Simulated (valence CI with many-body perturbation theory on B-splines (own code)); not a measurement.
Values are calculated unless marked as measured or tabulated.
## Cf25+: input, log and results

Level of theory: relativistic CI+MBPT: five valence electrons over a frozen Dirac-Fock core [Xe] 4f14, radial functions for each j: 6 s, 6 p, 5 d, 5 f, 1 g, with the one-electron correlation potential Σ1 (screened to all orders), the two-electron term Σ2, the three-electron term Σ3, Breit, model QED; selected single and double excitations, second order for the rest, scaled by the run's own slope (own B-spline code, finite nucleus).

Command, and the settings that its task file holds:

```sh
python run_cv.py task.json out
```

```
atom Cf  Z=98  mass_number=251  rms_radius_fm=5.8435
core [Xe] 4f14
valence 5d5
avg = 1
basis = S
breit = 1
cap = 10000
capref = 1200
cscale = 1
de = 0.0
dress = 0
eps = 2e-08
extrap = 1
h = 0.27
hh = 1
l2 = 3
lcore = 1
maxit = 60
n2 = 5
natural = 1
nlev = 21
nno = [3, 3, 3, 3, 1]
nroot = 26
nsp = [3, 3, 2, 2, 0]
pt2 = 1
qed = 1
rpa = 1
s1 = 1
s2 = 1
s3 = 1
screen = 1
tol = 2e-05
whole = 1
```

It took 69 s on 1 thread of Arm Neoverse V1 (shared host).

Log. The first blocks belong to the next ion, which gives the ionisation energy. Fields: 2J, parity (1 odd), roots, reference size, generating configurations, candidates as configurations/state functions, variational space P, stored matrix elements, Davidson steps; e2 is the range of second-order energies in hartree. The first line gives the box (bohr), its intervals, the orbitals and the steps of their self-consistent field. Window is the range of levels sought, series limit the energy at which the first omitted orbital would enter, core excitation an estimate of the first excitation out of the core, left out the lowest levels not solved, and shifts from estimates the range by which levels moved from their first estimate, all in cm⁻¹.

```
rmax 7.2 intervals 60 orbitals 40 references ['5d5', '5d4 6s', '5d4 5f', '5d4 6p'] scf 5 t 1.8
2J=0 par=0 roots 2 ref 7 generators 4 cand 1152/2061 P 585/1000 nnz 0 it 0
2J=0 par=0 roots 2 ref 7 generators 12 cand 4994/11447 P 1177/2309 nnz 0 it 5
   second order: generators 19 cand 6719/15732 e2 -0.00002 -0.00001
reference levels 446, estimated 32, window 281893 1/cm; series limit 2331233, core excitation 927815
2J=5 par=0 roots 7 ref 24 generators 12 cand 5716/162550 P 292/3484 nnz 2.9e+06 it 5
2J=5 par=0 roots 7 ref 24 generators 18 cand 8435/242487 P 762/10000 nnz 2.1e+07 it 8
   second order: generators 38 cand 14572/504981 e2 -0.00122 -0.00050
2J=7 par=0 roots 6 ref 20 generators 9 cand 5705/176697 P 239/3480 nnz 3.2e+06 it 5
2J=7 par=0 roots 6 ref 20 generators 17 cand 7669/240855 P 637/9986 nnz 2.1e+07 it 8
   second order: generators 33 cand 14634/561039 e2 -0.00120 -0.00070
2J=3 par=0 roots 5 ref 19 generators 9 cand 5702/124661 P 322/3504 nnz 2.8e+06 it 5
2J=3 par=0 roots 5 ref 19 generators 13 cand 7625/165635 P 927/9999 nnz 2e+07 it 7
   second order: generators 32 cand 14399/381175 e2 -0.00055 -0.00037
2J=11 par=0 roots 3 ref 7 generators 9 cand 5466/145014 P 331/3482 nnz 3.1e+06 it 4
2J=11 par=0 roots 3 ref 7 generators 15 cand 7407/204570 P 879/9996 nnz 2e+07 it 5
   second order: generators 26 cand 11575/415356 e2 -0.00030 -0.00027
2J=9 par=0 roots 4 ref 14 generators 7 cand 5627/169007 P 277/3500 nnz 3.1e+06 it 4
2J=9 par=0 roots 4 ref 14 generators 14 cand 7573/234174 P 726/9999 nnz 2.2e+07 it 7
   second order: generators 27 cand 13678/544710 e2 -0.00061 -0.00045
2J=1 par=0 roots 3 ref 13 generators 7 cand 5473/66807 P 519/3514 nnz 2.8e+06 it 4
2J=1 par=0 roots 3 ref 13 generators 14 cand 7324/88069 P 1448/9998 nnz 1.4e+07 it 5
   second order: generators 30 cand 13774/201468 e2 -0.00014 -0.00010
2J=13 par=0 roots 1 ref 3 generators 3 cand 4101/100751 P 348/3485 nnz 3.3e+06 it 4
2J=13 par=0 roots 1 ref 3 generators 6 cand 5835/139151 P 897/8824 nnz 1.5e+07 it 5
   second order: generators 13 cand 9207/251373 e2 -0.00012 -0.00012
left out: unestimated 405433, estimated 366223, shifts from estimates -162 to 43
operators 6.6
```

The Davidson iterations converged. The settings are bad on purpose, so the numbers may not be properties of the ion.

No measured levels were compared; by estimate terms of the open shell hold to 2 to 4 % of their energy, and close levels can change places. Only levels of the ground parity were solved; by the run's estimate the other parity begins above the list, which can be wrong where configurations are misplaced.

- Valence energy: -142.4088 hartree
- Ionisation energy: 693.79 eV (NIST: 695 ± 4 eV (theoretical))
- Reference configurations for the orbitals: 5d5, 5d4 6s, 5d4 5f, 5d4 6p
- Radial orbitals: 40
- Box radius: 7.248 bohr
- Largest variational space: 10000
- Lowest levels: (5d3/2^4 5d5/2) J=5/2 0.0, (5d3/2^3 5d5/2^2) J=5/2 [a] 101320, (5d3/2^3 5d5/2^2) J=7/2 [a] 126900, (5d3/2^3 5d5/2^2) J=3/2 [a] 127170, (5d3/2^3 5d5/2^2) J=11/2 135210, (5d3/2^3 5d5/2^2) J=9/2 142190, (5d3/2^3 5d5/2^2) J=5/2 [b] 146040, (5d3/2^3 5d5/2^2) J=1/2 150220, (5d3/2^3 5d5/2^2) J=7/2 [b] 156320, (5d3/2^3 5d5/2^2) J=3/2 [b] 183150, (5d3/2^2 5d5/2^3) J=5/2 [a] 224490, (5d3/2^2 5d5/2^3) J=7/2 [a] 243490, (5d3/2^2 5d5/2^3) J=11/2 250350, (5d3/2^2 5d5/2^3) J=9/2 [a] 251340 cm⁻¹

Levels are named by their leading jj configuration (3d3/2^4 stands for four electrons in 3d with j = 3/2), which in mixed levels can hold well under half, so a name can repeat and another be missing. Letters in brackets count levels of one name in rising energy.
